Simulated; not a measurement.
Reactions of CH8AlNSi, SMILES `CN[SiH2][AlH2]`.

Computed with an electronic-structure code on PBE0-D4/def2-TZVP structures; ΔE is electronic, products minus reactants. CBS: MP2 limit from def2 TZ/QZ plus the TZ coupled-cluster correction, frozen cores. This one scheme is used for every species. Double bonds are as drawn, so ΔE can hold a change between cis and trans. Functionals use def2-TZVPP. B3LYP here is the variant with VWN-RPA as its local correlation; programs differ in this. Each species was taken in one conformer, which may not be the lowest. Close contacts that the SMILES don't draw, and that count in the energies: H···Al 1.82 Å in `[AlH2][SiH2][O][AlH][SiH3]`; Al···F 2.00 Å in `FC[S][AlH2]`.

```tsv
reaction	B3LYP-D4 (kJ/mol)	CCSD/CBS(def2) (kJ/mol)	CCSD(T)/CBS(def2) (kJ/mol)
`CN[SiH2][AlH2]` + `N=CS` → `[AlH2]/[N]=C\S` + `CN[SiH3]`	-111	-104	-104
`CN[SiH2][AlH2]` + `[OH][AlH][SiH3]` → `[AlH2][SiH2][O][AlH][SiH3]` + CH₃NH₂	-105	-109	-117
`CN[SiH2][AlH2]` + `C=C(N)[SiH3]` → `C=C([SiH3])[NH][AlH2]` + `CN[SiH3]`	-114	-114	-114
`CN[SiH2][AlH2]` + silanol → `[AlH2][O][SiH3]` + `CN[SiH3]`	-179	-180	-177
`CN[SiH2][AlH2]` + `O=CN[SiH3]` → `O=C[N]([AlH2])[SiH3]` + `CN[SiH3]`	-102	-106	-106
`CN[SiH2][AlH2]` + `FCS` → `FC[S][AlH2]` + `CN[SiH3]`	-127	-135	-137
`CN[SiH2][AlH2]` + `OC1(O)BC1` → `COC1(O)BC1` + `N[SiH2][AlH2]`	-3	-2	-3
`CN[SiH2][AlH2]` + `F/C=C\S` → `F/C=C/[S][AlH2]` + `CN[SiH3]`	-108	-115	-118
`CN[SiH2][AlH2]` + HCl → `[AlH2][SiH2]Cl` + CH₃NH₂	-58	-60	-59
`CN[SiH2][AlH2]` + CH₃OH → `CO[SiH2][AlH2]` + CH₃NH₂	-48	-48	-47
```

Largest T1 diagnostic: 0.015, for `O=C[N]([AlH2])[SiH3]`.

Wall-clock times of runs on species here (2 to 13 atoms): PBE0-D4/def2-TZVPP single point (24 runs), 0.2 to 7 s each; B3LYP-D4/def2-TZVPP single point (24 runs), 0.25 to 11 s each; CCSD(T)/def2-TZVPP single point (24 runs), 0.25 s to 15 min each; PBE0-D4/def2-TZVP vibrational analysis (18 runs), 1.5 s to 5 min each. They ran on 2 to 4 threads of various AMD EPYC, Arm Neoverse and Intel Xeon processors (where recorded). Some hosts were shared with other jobs. The program was a development build.
